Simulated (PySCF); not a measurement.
## Electron correlation in Sc¹⁷⁺ (scandium, charge +17)

[He] 2s2, closed-shell 1S. All numbers are calculated (PySCF 2.14, no relativity, point nucleus, in an even-tempered Gaussian basis (15 s from 3.4 bohr⁻², ratio 2.5; 8 p from 5.4 bohr⁻², ratio 2.7; 5 d from 16 bohr⁻², ratio 2.7; 4 f from 24 bohr⁻², ratio 2.7)). Frozen: nothing; 4 electrons correlated; the 10 highest virtual orbitals of each spin left out.

```csv
level,correlation energy (mhartree)
CCSD,-309.89
(T),-1.02
CCSD(T),-310.91
```

Diagnostics: T1 = 0.0013, D1 = 0.0026, largest double amplitude 0.139.

Cost of the coupled-cluster step: roughly 5 core-seconds, for 4 correlated electrons.
